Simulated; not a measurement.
Reactions of C2H10GeSi, SMILES `C[SiH](C)[GeH3]`.

Gas-phase electronic energies from the program, PBE0-D4/def2-TZVP geometries. CCSD(T)/CBS adds triple-zeta CCSD(T) − MP2 to the extrapolated MP2 energy (def2 sets, frozen cores). This one scheme is used for every species. DFT in def2-TZVPP. B3LYP here is the variant with VWN-RPA as its local correlation; programs differ in this. For Ge outer-core shells are correlated without core-valence functions, which leaves a few kJ/mol of doubt a bond. Scalar relativity is left out up to krypton. Each species was taken in one conformer, which may not be the lowest.

```csv
reaction,B3LYP-D4 (kJ/mol)
`C[SiH](C)[GeH3]` + `O[SiH2]O` → `O[SiH](O)[GeH3]` + `C[SiH2]C`,12
`C[SiH](C)[GeH3]` + CH₃OH → `CO[SiH](C)C` + GeH₄,-87
`C[SiH](C)[GeH3]` + `N[SiH](F)Cl` → `F[SiH](Cl)[NH][GeH3]` + `C[SiH2]C`,8
`C[SiH](C)[GeH3]` + `[NH2][GeH3]` → `[GeH3][NH][GeH3]` + `C[SiH2]C`,12
`C[SiH](C)[GeH3]` + `O[SiH2]O` → `O[SiH2][O][GeH3]` + `C[SiH2]C`,-20
`C[SiH](C)[GeH3]` + `C=CS` → `C=CSC` + `C[SiH2][GeH3]`,43
`C[SiH](C)[GeH3]` + `S[SiH2]Cl` → `C[SiH](C)S[SiH2]Cl` + GeH₄,-63
`C[SiH](C)[GeH3]` + HCl → `CCl` + `C[SiH2][GeH3]`,64
`C[SiH](C)[GeH3]` + `N[Si](N)(F)F` → `CN[Si](N)(F)F` + `C[SiH2][GeH3]`,78
`C[SiH](C)[GeH3]` + `OPO` → `O[P](O)[GeH3]` + `C[SiH2]C`,8
```

**Question.** Give the CCSD(T)/CBS values in the same order. (Estimate.)

**Answer.** The calculation gave: 15, -84, 6, 9, -18, 45, -62, 68, 84, 14 kJ/mol.

Largest T1 diagnostic: 0.014, for `O[P](O)[GeH3]`.

Wall times of runs on species here (2 to 15 atoms): PBE0-D4/def2-TZVPP single point (23 runs), 0.2 to 13 s each on 2 to 4 threads, plus one NVIDIA H100 GPU for 2 of the runs; PBE0-D4/def2-TZVP vibrational analysis (19 runs), 1.5 s to 6.4 min each on 2 to 4 threads. They ran on various AMD EPYC, Arm Neoverse and Intel Xeon processors (where recorded). Some hosts and some GPUs were shared, so the times are rough. The program was a development build.
